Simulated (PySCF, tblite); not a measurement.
Isomers of C5H7NOSi. Method: GFN2-xTB as coded in tblite; computed harmonic values from a numerical Hessian at the method's own geometry, unscaled. This tight-binding method is rough: wavenumbers can miss measured ones by several per cent, in bad cases by 10 to 20. Modes of hydrogen on silicon can be 10 to 20 % off. One conformer each.

Electronic energies: PBE0/pcSseg-1 single points on the GFN2-xTB geometries (PySCF, gas phase).

| SMILES | electronic energy, lowest = 0 (kcal/mol) |
| --- | --- |
| C#CC(=C)NC(=O)[SiH3] | 81.6 |
| O[SiH2]c1ccccn1 | 0.0 |
| CO[SiH2]C1=C[C@@H]1C#N | 74.0 |

Q: How do GFN2-xTB zero-point energies change the relative energies?

A: 
| SMILES | ZPE (kcal/mol) | of it from modes above 1550 cm⁻¹ | electronic (kcal/mol) | with ZPE, lowest = 0 (kcal/mol) | lowest mode (cm⁻¹) | rings |
| --- | --- | --- | --- | --- | --- | --- |
| O[SiH2]c1ccccn1 | 66.2 | 33.6 | 0.0 | 0.0 | 51 | 1 |
| CO[SiH2]C1=C[C@@H]1C#N | 64.3 | 34.2 | 74.0 | 72.0 | 21 | 1 |
| C#CC(=C)NC(=O)[SiH3] | 62.3 | 36.6 | 81.6 | 77.6 | 32 | 0 |

The zero-point energies span 3.9 kcal/mol, from `C#CC(=C)NC(=O)[SiH3]` to `O[SiH2]c1ccccn1`. The order is unchanged.

Q: And how do the electronic energies of GFN2-xTB itself compare?

A: `O[SiH2]c1ccccn1` 0.0; `CO[SiH2]C1=C[C@@H]1C#N` 72.5; `C#CC(=C)NC(=O)[SiH3]` 81.0 kcal/mol, lowest = 0. Against the energies above, taken from the same isomer `O[SiH2]c1ccccn1`, the largest difference is 1.5 kcal/mol.

Wall-clock times with 15 atoms in the input: PBE0/pcSseg-1 NMR shielding in PySCF (3 runs), 46 to 56 s each. They ran on one thread of Arm Neoverse N1. Each time covers all that its run computed. The hosts were shared with other jobs, which can slow a run.
